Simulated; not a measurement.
Neutral chromium, 24 electrons, occupied as [Ar] 3d5 4s1 (the NIST ground configuration). Calculated with a radial shooting solver on a logarithmic mesh with Libxc functionals: scalar-relativistic Kohn-Sham, exchange-only B88, spin-unpolarised, spherical densities, finite nucleus; Fermi nuclear charge, rms radius 3.6452 fm.

X-ray form factor f0, the Fourier transform of the density (f0(0) = 24):

| sin(theta)/lambda (1/angstrom) | f0 (electrons) |
|---|---|
| 0.05 | 23.300 |
| 0.1 | 21.698 |
| 0.15 | 19.883 |
| 0.2 | 18.120 |
| 0.25 | 16.458 |
| 0.3 | 14.910 |
| 0.4 | 12.243 |
| 0.5 | 10.219 |
| 0.6 | 8.791 |
| 0.8 | 7.125 |
| 1 | 6.164 |
| 1.25 | 5.167 |
| 1.5 | 4.221 |
| 2 | 2.728 |

Timing: the run behind this took 0.07 s (wall time) on one thread (processor not recorded).
